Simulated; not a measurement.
Values are calculated unless marked as measured or tabulated.
Q: These are the eigenvalues of the occupied orbitals of an atom or ion with whole-number occupations (eV). Code: a radial shooting solver on a logarithmic mesh with Libxc functionals. Model: scalar-relativistic Kohn-Sham, PBEsol, spin-polarised, spherical densities, finite nucleus; Fermi nuclear charge, rms radius of each element as measured or else 0.836 A^(1/3) + 0.57 fm.

orbital  eigenvalue
1s up     -112219.4
1s down   -112219.2
2s up     -22724.30
2s down   -22718.62
2p up     -19415.04
2p down   -19410.15
3s up     -7395.870
3s down   -7392.679
3p up     -6466.308
3p down   -6462.801
3d up     -5648.352
3d down   -5643.399
4s up     -3325.642
4s down   -3312.539
4p up     -2988.819
4p down   -2975.971
4d up     -2665.512
4d down   -2652.578

Which element is it, and in what charge state? The configuration may be excited. Open shells, if any, are filled with parallel spins first.

A: Z = 90, thorium, charge +48: Th48+ in [Kr] 4d6. The list shows which subshells hold electrons but not how many an open one holds; the 1s level, -4124 hartree, gives Z - s = 90.8 by -(Z - s)^2/2, which with screening and relativity narrows Z to a few neighbours, and the depths of the outer levels then fix element, charge and occupations together.

Cost: the run behind this took 0.17 s of wall time on one thread (processor not recorded).
